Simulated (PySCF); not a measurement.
**MP2, SCS-MP2 and SOS-MP2 from spin components**

System: C₆H₇O, charge +1, singlet, at a GFN2-xTB geometry. Level: MP2/STO-3G (PySCF). Sums are taken with unrounded values, so a last digit can differ.

Input for PySCF:
```python
from pyscf import gto, scf, mp

mol = gto.M(
    atom='''
O     2.277576   -0.234248    0.286151
C     0.821764   -0.086476    0.086685
C     0.316861    1.179053   -0.120664
C    -1.057651    1.314480   -0.253616
C    -1.877561    0.199659   -0.180471
C    -1.337065   -1.059401    0.027038
C     0.035011   -1.215531    0.162438
H     2.577453   -1.128559    0.014877
H     2.766849    0.480543   -0.175361
H     0.962908    2.042058   -0.170170
H    -1.479754    2.293077   -0.415005
H    -2.944577    0.312767   -0.286055
H    -1.976289   -1.925454    0.083735
H     0.464645   -2.191153    0.330306
''',
    basis='sto-3g',
    charge=1,
    spin=0,
    verbose=4,
)

mf = scf.RHF(mol)
mf.kernel()

pt = mp.MP2(mf)
pt.kernel()
print('E(MP2) = %.10f' % pt.e_tot)
```

It gave an SCF energy of -302.114249 Eh, a same-spin correlation energy of -0.078693 Eh and an opposite-spin one of -0.312540 Eh.

Task: Work out the MP2, SCS-MP2 (6/5 and 1/3) and SOS-MP2 (1.3 and 0) correlation and total energies.

Result: MP2: -0.312540 + (-0.078693) = -0.391233 Eh, total -302.505483 Eh, as the program printed. SCS-MP2: 1.2 × (-0.312540) + (-0.078693)/3 = -0.401279 Eh, total -302.515528 Eh. SOS-MP2: 1.3 × (-0.312540) = -0.406302 Eh, total -302.520551 Eh. Opposite spins carry 80 % of the MP2 correlation; same-spin pairs are already kept apart by exchange.
